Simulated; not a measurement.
Calculated with an electronic-structure code (gas phase, PBE0-D4/def2-TZVP geometries, no zero-point term in ΔE). CCSD(T)/CBS is the MP2 limit (def2-TZVPP, def2-QZVPP) plus CCSD(T) − MP2 in def2-TZVPP, frozen cores. Functionals use def2-TZVPP. B3LYP here is the variant with VWN-RPA as its local correlation; programs differ in this. Elements past krypton have def2 core potentials. For Te outer-core shells are correlated without core-valence functions, which leaves a few kJ/mol of doubt a bond. Each species was taken in one conformer, which may not be the lowest.

Consider the formal exchange of groups at the Si–Cl bond: `O[Si](O)(O)Cl` + `CCC[TeH]` → `O[Si](O)(O)[TeH]` + `CCCCl`.

```tsv
level	ΔE (kJ/mol)
B3LYP-D4	68.9
ωB97X-V	68.0
SCS-MP2/def2-TZVPP	78.3
CCSD(T)/def2-TZVPP	76.4
```

Question: What does CCSD(T)/CBS give? (Estimate.)

Answer: the program gave: +74.3 kJ/mol. The listed levels differ from it by -5.4, -6.3, 4.0, 2.1 kJ/mol.

Largest T1 diagnostic among the species: 0.012.

From PBE to PBE0 (25 % exact exchange), in def2-TZVPP and without D4, ΔE moves by +3.8 kJ/mol.

CCSD(T)/CBS has its own doubt, a few kJ/mol and more with outer-core shells, so smaller differences from it don't rank the levels.

Wall-clock times of runs on species here: CCSD(T)/def2-TZVPP single point (4 runs), 9.5 s to 7.6 min each. They ran on 2 to 4 threads of various AMD EPYC and Arm Neoverse processors, plus one NVIDIA H100 GPU for one of the runs. Shared hosts and GPUs; development build.
